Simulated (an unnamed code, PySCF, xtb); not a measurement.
Energy difference R1 → P1 + P2, each structure at its B3LYP-D3(BJ)/def2-TZVP stationary point, reached from a drawn start (curvature not checked).
R1, BrH5OSi (SMILES O.[SiH3]Br) (charge 0, multiplicity 1, Z-matrix in Å and degrees):
```
Si
H 1 1.4709
H 1 1.4712 2 113.40
H 1 1.4730 2 112.69 3 -129.49
Br 1 2.2610 2 105.90 4 -114.84
O 3 2.7587 1 76.00 2 -62.97
H 6 0.9634 3 145.63 1 -2.83
H 6 0.9634 7 105.77 2 154.07
```
P1: HBr (SMILES Br), charge 0, multiplicity 1.
P2: H4OSi (SMILES O[SiH3]), charge 0, multiplicity 1.

| level | reaction energy (meV) | minus CCSD(T)/def2-QZVPPD |
|---|---|---|
| GFN1-xTB | -278.7 | -522.8 |
| GFN2-xTB | 24.9 | -219.2 |
| HF/def2-SVPD | 255.8 | 11.8 |
| HF/def2-TZVPPD | 83.1 | -161.0 |
| HF/def2-QZVPPD | 62.2 | -181.9 |
| SVWN5/def2-TZVPPD | 389.3 | 145.2 |
| PBE/def2-TZVPPD | 307.3 | 63.2 |
| PBE-D3(BJ)/def2-TZVPPD | 362.3 | 118.3 |
| PBE-D4/def2-TZVPPD | 358.1 | 114.0 |
| BLYP/def2-TZVPPD | 126.6 | -117.4 |
| BLYP-D3(BJ)/def2-TZVPPD | 250.6 | 6.5 |
| BLYP-D4/def2-TZVPPD | 227.9 | -16.2 |
| revPBE/def2-TZVPPD | 239.7 | -4.3 |
| revPBE-D3(BJ)/def2-TZVPPD | 355.5 | 111.5 |
| r2SCAN-D4/def2-TZVPPD | 287.0 | 42.9 |
| B3LYP/def2-TZVPPD | 153.4 | -90.7 |
| B3LYP-D3(BJ)/def2-TZVPPD | 258.2 | 14.1 |
| B3LYP-D4/def2-TZVPPD | 235.8 | -8.3 |
| PBE0-D3(BJ)/def2-TZVPPD | 355.2 | 111.1 |
| PBE0-D4/def2-TZVPPD | 346.4 | 102.3 |
| BHLYP/def2-TZVPPD | 160.9 | -83.2 |
| BHLYP-D3(BJ)/def2-TZVPPD | 254.6 | 10.6 |
| BHLYP-D4/def2-TZVPPD | 240.2 | -3.9 |
| M06-2X/def2-TZVPPD | 280.1 | 36.1 |
| CAM-B3LYP/def2-TZVPPD | 145.7 | -98.4 |
| CAM-B3LYP-D4/def2-TZVPPD | 193.3 | -50.8 |
| wB97X-V/def2-TZVPPD | 264.1 | 20.0 |
| B2PLYP/def2-TZVPPD | 190.4 | -53.7 |
| B2PLYP-D3(BJ)/def2-TZVPPD | 247.5 | 3.4 |
| B2PLYP-D4/def2-TZVPPD | 226.2 | -17.8 |
| MP2/def2-TZVPPD | 261.9 | 17.9 |
| MP2/def2-QZVPPD | 264.6 | 20.5 |
| SCS-MP2/def2-SVPD | 355.0 | 110.9 |
| SCS-MP2/def2-QZVPPD | 199.4 | -44.7 |
| CCSD/def2-SVPD | 365.3 | 121.2 |
| CCSD/def2-TZVPPD | 205.6 | -38.5 |
| CCSD/def2-QZVPPD | 210.5 | -33.5 |
| CCSD(T)/def2-SVPD | 387.0 | 143.0 |
| CCSD(T)/def2-TZVPPD | 235.5 | -8.5 |
| CCSD(T)/def2-QZVPPD | 244.1 | 0.0 |

 The comparison column counts from a level with limits of its own.

P less R. No zero-point or thermal terms; no spin–orbit coupling. One arrangement of each flexible species, with no search for the lowest. No counterpoise correction.

Correlated levels freeze the cores. In cc and def2 sets filled d and f shells under p-block atoms count as core.

The values were computed with the unnamed code (Gaussian orbitals); PySCF for M06-2X and the D3/D4 terms; xtb for the GFN methods. All values are computed, each at the level named.

The unnamed code is an electronic-structure program.
